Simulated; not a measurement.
`C=C([SiH3])S` → `CC1[SiH2]S1`  (isomerisation)

Calculated with an electronic-structure code (gas phase, PBE0-D4/def2-TZVP geometries, no zero-point term in ΔE). CCSD(T)/CBS is the MP2 limit (def2-TZVPP, def2-QZVPP) plus CCSD(T) − MP2 in def2-TZVPP, frozen cores. Functionals use def2-TZVPP. HSE06 is defined as in plane-wave codes. Each species was taken in one conformer, which may not be the lowest.

(1) Is it downhill or uphill in electronic energy at CCSD(T)/CBS, and by how much? (An estimate is asked.)

(2) What do these levels give: B97M-V, BHLYP-D4, r2SCANh, HSE06, CCSD/def2-TZVPP, CCSD(T)/def2-TZVPP? (Estimate.)

Largest T1 diagnostic among the species: 0.012.

## Answers

(1) The program gave: Downhill: ΔE = -79.8 kJ/mol.

(2) The calculation gave: B97M-V -89.3, BHLYP-D4 -71.2, r2SCANh -88.8, HSE06 -92.4, CCSD/def2-TZVPP -74.4, CCSD(T)/def2-TZVPP -75.3 kJ/mol.

Leaving LDA and LC-ωPBE aside and taking each functional with its dispersion term where it has one, the values, not all of them listed here, spread over 36.2 kJ/mol, from PBE-QIDH to BLYP-D4. LDA lies −10.6 kJ/mol from PBE without D4. In def2-TZVPP, CCSD(T) changes the Hartree–Fock value by −16.9 kJ/mol (the triples alone add −0.9 kJ/mol) and MP2 changes it by −30.0 kJ/mol.

Wall-clock times of runs on species here (10 atoms): BLYP-D4/def2-TZVPP single point (2 runs), 3 to 3.1 s each; PBE0-D4/def2-TZVP vibrational analysis (2 runs), 2.9 to 3.2 min each. They ran on 2 threads of Arm Neoverse V1 or Arm Neoverse V2. The hosts were shared, and the program was a development build.
